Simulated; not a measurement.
`NB1C[SiH2]1` + H₂ → `B1C[SiH2]1` + NH₃  (hydrogenolysis of a B–N bond)

Calculated with an electronic-structure code (gas phase, PBE0-D4/def2-TZVP geometries, no zero-point term in ΔE). CBS: MP2 limit from def2 TZ/QZ plus the TZ coupled-cluster correction, frozen cores. This one scheme is used for every species. Functionals use def2-TZVPP. B3LYP here is the variant with VWN-RPA as its local correlation; programs differ in this. HSE06 is defined as in plane-wave codes. One conformer a species, not always the lowest.

| level | ΔE (kJ/mol) | difference from CCSD(T)/CBS |
| --- | --- | --- |
| LDA (SPW92) | 119.6 | 16.5 |
| PBE-D4 | 110.4 | 7.3 |
| revPBE-D4 | 111.6 | 8.5 |
| BLYP-D4 | 110.8 | 7.7 |
| r2SCAN-D4 | 112.2 | 9.1 |
| B97M-V | 105.8 | 2.7 |
| PBE0-D4 | 110.5 | 7.4 |
| B3LYP-D4 | 111.0 | 7.9 |
| r2SCANh-D4 | 112.0 | 8.9 |
| r2SCAN0-D4 | 111.9 | 8.8 |
| HSE06-D4 | 110.3 | 7.2 |
| BHLYP-D4 | 111.3 | 8.2 |
| CAM-B3LYP-D4 | 113.8 | 10.7 |
| ωB97X-V | 111.5 | 8.4 |
| B2PLYP | 105.9 | 2.8 |
| PBE-QIDH | 109.0 | 5.9 |
| PBE | 106.4 | 3.3 |
| revPBE | 101.8 | -1.3 |
| BLYP | 102.5 | -0.6 |
| r2SCAN | 111.1 | 8.0 |
| B3LYP | 104.6 | 1.5 |
| r2SCAN0 | 110.6 | 7.5 |
| HSE06 | 107.0 | 3.9 |
| BHLYP | 106.4 | 3.3 |
| CAM-B3LYP | 110.2 | 7.1 |
| LC-ωPBE | 114.3 | 11.2 |
| RPA@PBE/def2-TZVPP | 97.9 | -5.2 |
| HF/def2-SVP | 114.8 | 11.7 |
| MP2/def2-SVP | 126.2 | 23.1 |
| CCSD/def2-SVP | 120.5 | 17.4 |
| CCSD(T)/def2-SVP | 121.0 | 17.9 |
| MP2/def2-TZVPP | 108.3 | 5.2 |
| SCS-MP2/def2-TZVPP | 105.0 | 1.9 |
| CCSD/def2-TZVPP | 103.7 | 0.6 |
| CCSD(T)/def2-TZVPP | 104.0 | 0.9 |
| HF/def2-QZVPP | 101.6 | -1.5 |
| SCS-MP2/def2-QZVPP | 104.6 | 1.5 |
| HF/CBS(def2) | 101.6 | -1.5 |
| MP2/CBS(def2) | 107.4 | 4.3 |
| CCSD/CBS(def2) | 102.8 | -0.3 |
| CCSD(T)/CBS | 103.1 | 0 |

Largest T1 diagnostic among the species: 0.014.

The D4 term adds +6.4 kJ/mol with B3LYP and +3.5 kJ/mol with PBE0; it sums over pairs of atoms, weighted by their polarisabilities, and B3LYP, whose exchange is more repulsive, gets the larger term. Leaving LDA and LC-ωPBE aside and taking each functional with its dispersion term where it has one, the values spread over 8.0 kJ/mol, from B97M-V to CAM-B3LYP-D4. LDA lies +13.2 kJ/mol from PBE without D4.

CCSD(T)/CBS has its own doubt, a few kJ/mol and more with outer-core shells, so smaller differences from it don't rank the levels.

Wall times of runs on species here (2 to 10 atoms): CCSD(T)/def2-SVP single point (4 runs), 0.1 to 3.7 s each; CAM-B3LYP-D4/def2-TZVPP single point (4 runs), 0.1 to 4.1 s each; B3LYP-D4/def2-TZVPP single point (4 runs), 0.1 to 5.5 s each; r2SCAN-D4/def2-TZVPP single point (4 runs), 0.2 to 6.5 s each; CCSD(T)/def2-QZVPP single point (2 runs), 0.15 to 10 s each; PBE0-D4/def2-TZVP vibrational analysis (4 runs), 0.15 s to 2.5 min each. They ran on 2 threads of various AMD EPYC and Arm Neoverse processors (where recorded). Some hosts were shared, so the times are rough. The program was a development build.
